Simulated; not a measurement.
The numbers below are computed, except where a source is named.
Task: Numerical settings for the berkelium ion Bk+, [Rn] 5f9 7s1. Code: a radial shooting solver on a logarithmic mesh with Libxc functionals. Model: scalar-relativistic Kohn-Sham, LDA (Slater exchange, Perdew-Wang correlation), spin-polarised, spherical densities, finite nucleus; open shells are filled with parallel spins first (spin-orbit coupling, left out, can overturn this in heavy ions); Fermi nuclear charge, rms radius 5.82 fm (estimated from 0.836 A^(1/3) + 0.57 fm). The defaults (mesh step 0.008 in ln r, mesh end at 40 bohr or more with all orbitals vanishing there, Anderson mixing 0.5 over 9 steps, residual threshold near 1e-9 with the energy settled to 1e-9 hartree or 1e-11 of itself, here a cap of 60 iterations) give E = -32032.487 hartree and 5f at -8.738 eV in 15 iterations. Run on one thread of a shared host, so times are rough (Intel(R) Xeon(R) Platinum 8559C): 0.33 s of CPU time, 0.33 s wall, 15 iterations on 2398 mesh points. One setting is changed at a time: mesh step in ln r 0.012; mesh step in ln r 0.02; mesh step in ln r 0.005; mesh end (bohr) 3; mesh end (bohr) 5; residual threshold 0.01; residual threshold 1e-13; mixing 1.5; linear mixing, mixing 0.5; linear mixing, mixing 0.2; mixing history 2; iteration cap 8. Which runs fail to converge, and which converge to a wrong energy?

Result: Not converged within the cap: linear mixing, mixing 0.2; iteration cap 8. Settled on a wrong energy, with an occupied level pushed above zero by the early mesh end: mesh end (bohr) 3 (+2.25 hartree). Apart from these: settings that end as converged yet miss the energy by more than 1 mhartree: mesh end (bohr) 5 (+0.103 hartree).
